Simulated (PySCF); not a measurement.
Running PySCF for AtO3⁺

Input:

```python
from pyscf import gto, dft

mol = gto.M(
    atom='At -0.0396 -0.0669 -0.2168; O 1.3041 0.7614 1.0492; O 0.0493 1.5108 1.0472; O -0.8352 -1.3964 0.7517',
    basis='x2c-svpall',
    charge=1,
    spin=0,
    verbose=4,
)
mf = dft.UKS(mol, xc='lda,vwn')
mf = mf.sfx2c1e()
mf.kernel()
mf.analyze()
print('orbital energies (hartree):', [e[max(0, n-3):n+3].round(4) for e, n in zip(mf.mo_energy, mol.nelec)])
```

```bash
$ OMP_NUM_THREADS=1 python input.py
```

The log (some set-up lines and the per-cycle HOMO/LUMO lines with their warnings removed):

```
PySCF version 2.14.0

[INPUT] Symbol           X                Y                Z      unit          X                Y                Z       unit  Magmom
[INPUT]  1 At    -0.039600000000  -0.066900000000  -0.216800000000 AA   -0.074833154533  -0.126422677733  -0.409692623806 Bohr   0.0
[INPUT]  2 O      1.304100000000   0.761400000000   1.049200000000 AA    2.464391839045   1.438837471244   1.982700649894 Bohr   0.0
[INPUT]  3 O      0.049300000000   1.510800000000   1.047200000000 AA    0.093163497941   2.854998228993   1.978921197645 Bohr   0.0
[INPUT]  4 O     -0.835200000000  -1.396400000000   0.751700000000 AA   -1.578299259237  -2.638813560343   1.420507127836 Bohr   0.0

nuclear repulsion = 597.958318753504
number of shells = 13
number of NR pGTOs = 254
number of NR cGTOs = 104
basis = x2c-svpall
ecp = {}

******** <class 'pyscf.x2c.sfx2c1e.sfX2C1eUKS'> ********
method = sfX2C1eUKS
initial guess = minao
damping factor = 0
level_shift factor = 0
DIIS = <class 'pyscf.scf.diis.CDIIS'>
SCF conv_tol = 1e-09
SCF max_cycles = 50
number electrons alpha = 54  beta = 54
XC functionals = lda,vwn

grids dens level: 3

******** <class 'pyscf.x2c.sfx2c1e.SpinFreeX2CHelper'> ********
approx = 1e
xuncontract = 1
tot grids = 66256
init E= -23088.511094322
cycle= 1 E= -23087.2808577204  delta_E= 1.23  |g|= 1.03  |ddm|= 2.57
cycle= 2 E= -23081.5129482961  delta_E= 5.77  |g|= 2.85  |ddm|= 4.79
cycle= 3 E= -23083.9924410834  delta_E= -2.48  |g|= 2.32  |ddm|= 4.03
cycle= 4 E= -23087.818874013  delta_E= -3.83  |g|= 0.34  |ddm|= 3.32
cycle= 5 E= -23087.8550434988  delta_E= -0.0362  |g|= 0.13  |ddm|= 0.32
cycle= 6 E= -23087.8552347418  delta_E= -0.000191  |g|= 0.104  |ddm|= 0.133
cycle= 7 E= -23087.8571183646  delta_E= -0.00188  |g|= 0.0724  |ddm|= 0.15
cycle= 8 E= -23087.8597916079  delta_E= -0.00267  |g|= 0.0166  |ddm|= 0.0791
cycle= 9 E= -23087.8597992556  delta_E= -7.65e-06  |g|= 0.0165  |ddm|= 0.0176
cycle= 10 E= -23087.8599044184  delta_E= -0.000105  |g|= 0.00396  |ddm|= 0.0165
cycle= 11 E= -23087.8599097716  delta_E= -5.35e-06  |g|= 0.00126  |ddm|= 0.00401
cycle= 12 E= -23087.8599105371  delta_E= -7.65e-07  |g|= 0.000268  |ddm|= 0.0015
cycle= 13 E= -23087.8599105701  delta_E= -3.3e-08  |g|= 2.15e-05  |ddm|= 0.00027
cycle= 14 E= -23087.8599105703  delta_E= -1.75e-10  |g|= 1.02e-05  |ddm|= 3.27e-05
Extra cycle  E= -23087.8599105672  delta_E= 3.08e-09  |g|= 8.37e-05  |ddm|= 7.93e-05
converged SCF energy = -23087.8599105672  <S^2> = 1.5164403e-10  2S+1 = 1
**** SCF Summaries ****
Total Energy =                      -23087.859910567207407
Nuclear Repulsion Energy =             597.958318753504273
One-electron Energy =               -32688.592655220381857
Two-electron Energy =                 9002.774425899671769
Two-electron Coulomb Energy =         9434.242139168984068
DFT Exchange-Correlation Energy =     -431.467713269311389
**** MO energy ****
                             alpha | beta                alpha | beta
[43 lines left out]
MO #44  energy= -1.18720468112329  | -1.18720452855953  occ= 1 | 1
MO #45  energy= -0.999685296041413 | -0.999685400316514 occ= 1 | 1
MO #46  energy= -0.98689556904036  | -0.986895470900822 occ= 1 | 1
MO #47  energy= -0.719097115541504 | -0.719097263139349 occ= 1 | 1
MO #48  energy= -0.675584845195816 | -0.675584929282675 occ= 1 | 1
MO #49  energy= -0.668906746051816 | -0.668906631540629 occ= 1 | 1
MO #50  energy= -0.640381465970067 | -0.640381468199141 occ= 1 | 1
MO #51  energy= -0.59841943723888  | -0.598419281371172 occ= 1 | 1
MO #52  energy= -0.552526555937467 | -0.552526380206284 occ= 1 | 1
MO #53  energy= -0.538433288988413 | -0.538433081736238 occ= 1 | 1
MO #54  energy= -0.47181173058899  | -0.471811774213927 occ= 1 | 1
MO #55  energy= -0.444407642087677 | -0.444407653684158 occ= 0 | 0
MO #56  energy= -0.383853530124688 | -0.38385359496985  occ= 0 | 0
MO #57  energy= -0.353553241435619 | -0.353553165663111 occ= 0 | 0
[47 lines left out]

To work with the spin densities directly, `use mulliken_meta_spin()` only printing them here.

 ** Mulliken spin pop alpha/beta on meta-lowdin orthogonal AOs **
 ** Mulliken Spin Density (per AO)  **
 ** Mulliken Spin Density (per atom)  **
spin density of  0 At =     -0.00000
spin density of  1 O =     -0.00000
spin density of  2 O =     -0.00000
spin density of  3 O =      0.00000
 ** Mulliken pop alpha/beta on meta-lowdin orthogonal AOs **
 ** Mulliken pop       alpha | beta **
pop of  0 At 1s        1.00000 | 1.00000
pop of  0 At 2s        1.00000 | 1.00000
pop of  0 At 3s        1.00000 | 1.00000
pop of  0 At 4s        1.00000 | 1.00000
pop of  0 At 5s        0.99997 | 0.99997
pop of  0 At 6s        0.93933 | 0.93933
pop of  0 At 7s        0.01156 | 0.01156
pop of  0 At 2px       1.00000 | 1.00000
pop of  0 At 2py       1.00000 | 1.00000
pop of  0 At 2pz       1.00000 | 1.00000
pop of  0 At 3px       1.00000 | 1.00000
pop of  0 At 3py       1.00000 | 1.00000
[92 lines left out]
In total            54.00000 | 54.00000
 ** Mulliken atomic charges   ( Nelec_alpha | Nelec_beta ) **
charge of  0At =      1.93338  (    41.53331     41.53331 )
charge of  1O =     -0.23065  (     4.11533      4.11533 )
charge of  2O =     -0.23062  (     4.11531      4.11531 )
charge of  3O =     -0.47211  (     4.23606      4.23605 )
Dipole moment(X, Y, Z, Debye):  0.04639,  0.06754, -3.62511
orbital energies (hartree): [array([-0.5525, -0.5384, -0.4718, -0.4444, -0.3839, -0.3536]), array([-0.5525, -0.5384, -0.4718, -0.4444, -0.3839, -0.3536])]
```

In short: E(SCF) = -23087.859911 Eh, 14 cycles.

Hardware: Arm Neoverse N1, 1 thread, shared host. Wall time 25 s.

The dipole of an ion depends on the origin. No search for the lowest solution was made.
